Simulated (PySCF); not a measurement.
## A series of related compounds

GIAO PBE0/pcSseg-1 with x2c-TZVPall-2c (s decontracted) on the heavy atoms, X2C, PBE0-D3(BJ)/def2-SVP geometries, gas phase, PySCF. M is the heaviest atom of each compound, L the lightest kind of atom bonded to it; the spin change is spin–orbit less spin-free X2C; one conformer each, equivalent atoms averaged; a dash stands where the basis or a missing run makes a value unusable.

Known, with spin–orbit coupling:
```
    compound  M  σ(M), ppm  δ(M), ppm (reference)  L  σ(L), ppm  spin change at L, ppm  size of Vzz(M), au  ρ(M) less the first compound's, bohr⁻³
WCp(NO)2(CN)  W       7705           669 (W(CO)6)  C       81.3                   +0.5                1.30                                       –
```

Fill in the table for: WCp(NO)2Me; WCp(NO)2H.

Answers


```csv
compound,M,"σ(M), ppm","δ(M), ppm (reference)",L,"σ(L), ppm","spin change at L, ppm","size of Vzz(M), au","ρ(M) less the first compound's, bohr⁻³"
WCp(NO)2Me,W,7272,1105 (W(CO)6),C,81.0,+0.3,1.47,+3.1
WCp(NO)2H,W,7720,654 (W(CO)6),H,29.70,-2.38,0.94,+2.8
```

Cost: 6 timed runs behind this (inputs of 16 to 19 atoms) took 4.5 to 29 min of wall time each (median 14 min), on one thread of Arm Neoverse V2 or Intel Xeon Platinum 8259CL. The hosts were shared with other jobs, which can slow a run.
